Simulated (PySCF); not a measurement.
# 29Si chemical shifts

How the numbers were obtained: structure optimised with GFN2-xTB, shielding tensors at PBE0/pcSseg-1 (GIAO), in PySCF 2.14 (one computed conformer, fast rotation and ring inversion assumed for equivalent nuclei, isolated molecule, no relativistic terms).

Shieldings were converted by a linear fit to measured shifts: 29Si: δ = 279.94 − 0.822σ (rms 8.9 ppm, 72 shifts, 25.8 ppm with the 6 outliers that the fit left out vs TMS, solution or neat liquid). Occasional misses reach two or three times the rms, and more in compound classes unlike the fitted ones.

Problem. Give the 29Si shifts of `C[P@]1(=O)C=CC=C1[SiH3]`, `C[SiH2][SiH2][Si@@H]([SiH3])O[SiH3]`, `C[SiH2][Si]([SiH3])([SiH3])O[SiH3]`, `CSCO[SiH2]O[SiH3]`, `CCO[SiH2]S[SiH2]O`, `CO[SiH2][Si@@H](S)OC`.

Solution. 
```tsv
compound	environment	δ (ppm)
C[P@]1(=O)C=CC=C1[SiH3]	silicon bonded to C, 3 H	-75.5
[CH3:1][SiH2:2][SiH2:3][Si@@H:4]([SiH3:5])[O:6][SiH3:7]	Si4: silicon bonded to O, 2 Si, H	-18.8
[CH3:1][SiH2:2][SiH2:3][Si@@H:4]([SiH3:5])[O:6][SiH3:7]	Si7: silicon bonded to O, 3 H	-42.9
[CH3:1][SiH2:2][SiH2:3][Si@@H:4]([SiH3:5])[O:6][SiH3:7]	Si2: silicon bonded to C, Si, 2 H	-73.3
[CH3:1][SiH2:2][SiH2:3][Si@@H:4]([SiH3:5])[O:6][SiH3:7]	Si5: silicon bonded to Si, 3 H	-101.3
[CH3:1][SiH2:2][SiH2:3][Si@@H:4]([SiH3:5])[O:6][SiH3:7]	Si3: silicon bonded to 2 Si, 2 H	-111.9
[CH3:1][SiH2:2][Si:3]([SiH3:4])([SiH3:5])[O:6][SiH3:7]	Si3: silicon bonded to O, 3 Si	-4.7
[CH3:1][SiH2:2][Si:3]([SiH3:4])([SiH3:5])[O:6][SiH3:7]	Si7: silicon bonded to O, 3 H	-42.6
[CH3:1][SiH2:2][Si:3]([SiH3:4])([SiH3:5])[O:6][SiH3:7]	Si2: silicon bonded to C, Si, 2 H	-68.6
[CH3:1][SiH2:2][Si:3]([SiH3:4])([SiH3:5])[O:6][SiH3:7]	Si4/5: silicon bonded to Si, 3 H (×2)	-101.2
[CH3:1][S:2][CH2:3][O:4][SiH2:5][O:6][SiH3:7]	Si5: silicon bonded to 2 O, 2 H	-41.4
[CH3:1][S:2][CH2:3][O:4][SiH2:5][O:6][SiH3:7]	Si7: silicon bonded to O, 3 H	-43.0
[CH3:1][CH2:2][O:3][SiH2:4][S:5][SiH2:6][OH:7]	Si4: silicon bonded to O, S, 2 H	-24.3
[CH3:1][CH2:2][O:3][SiH2:4][S:5][SiH2:6][OH:7]	Si6: silicon bonded to O, S, 2 H	-26.1
[CH3:1][O:2][SiH2:3][Si@@H:4]([SH:5])[O:6][CH3:7]	Si4: silicon bonded to O, S, Si, H	-5.7
[CH3:1][O:2][SiH2:3][Si@@H:4]([SH:5])[O:6][CH3:7]	Si3: silicon bonded to O, Si, 2 H	-28.4
```

Problem. Order these by 29Si shift, lowest first.
A. C[P@]1(=O)C=CC=C1[SiH3]
B. [SiH3]Cl
C. COCC([SiH3])([SiH3])C(F)(F)F

Solution. A (-75.5 ppm, silicon bonded to C, 3 H), C (-65.5 ppm, silicon bonded to C, 3 H), B (-41.1 ppm, silicon bonded to Cl, 3 H).

Cost: 9 timed runs behind this (PBE0/pcSseg-1 NMR shielding; inputs of 5 to 21 atoms) needed 2.6 s to 2.6 min of wall time each (median 1.8 min), on one thread of various AMD EPYC, Arm Neoverse and Intel Xeon processors (where recorded). Some hosts were shared with other jobs, which can slow a run.
